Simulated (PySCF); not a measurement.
C₂H₇N₂, SMILES [NH]CCN (connectivity only; charge and spin as stated), charge -1, multiplicity 1. Atoms are numbered in the order given.

```xyz
11

N      1.8970    -0.2903    -0.5189
C      0.7414    -0.2000     0.2808
C     -0.6302     0.0804    -0.4198
N     -1.7388     0.1448     0.5627
H      2.0725     0.6432    -0.9311
H      0.7341     0.6063     1.1275
H      0.5931    -1.1605     0.8444
H     -0.8210    -0.7335    -1.1509
H     -0.5070     1.0250    -1.0037
H     -1.3523     0.5999     1.4063
H     -2.4938     0.7560     0.2360
```
Charge -1, spin multiplicity 1.

The structure is a stationary point at PBE-D3(BJ)/def2-SVPD. The spin state was assumed, not searched. The isomer is the one that the SMILES or the coordinates give; other isomers of the formula were not compared. The values are those of a single conformer.

Two levels are set side by side: PBE/pcSseg-1 (PySCF) and B3LYP/pcSseg-1 (PySCF). GIAO shifts against NH3 (¹⁵N), TMS (¹H), TMS (¹³C) at the same level; non-relativistic, no solvent, atoms listed together averaged. Differences are taken from unrounded values.

```tsv
quantity	B3LYP
δ(¹⁵N) of N1 (ppm)	90.1
δ(¹³C) of C2 (ppm)	87.9
δ(¹³C) of C3 (ppm)	74.8
δ(¹⁵N) of N4 (ppm)	32.8
δ(¹H) of H5 (ppm)	-2.09
```

What does PBE give, and how far is it from B3LYP? (An estimate is asked for; the answer gives what the named calculation found.)


| quantity | PBE | PBE minus B3LYP |
|---|---|---|
| δ(¹⁵N) of N1 (ppm) | 100.3 | 10.2 |
| δ(¹³C) of C2 (ppm) | 88.0 | 0.1 |
| δ(¹³C) of C3 (ppm) | 74.9 | 0.1 |
| δ(¹⁵N) of N4 (ppm) | 31.5 | -1.3 |
| δ(¹H) of H5 (ppm) | -1.46 | 0.62 |

Rough cost on one machine, each run with all the roots and properties that it gave: B3LYP against PBE within a factor of 2.
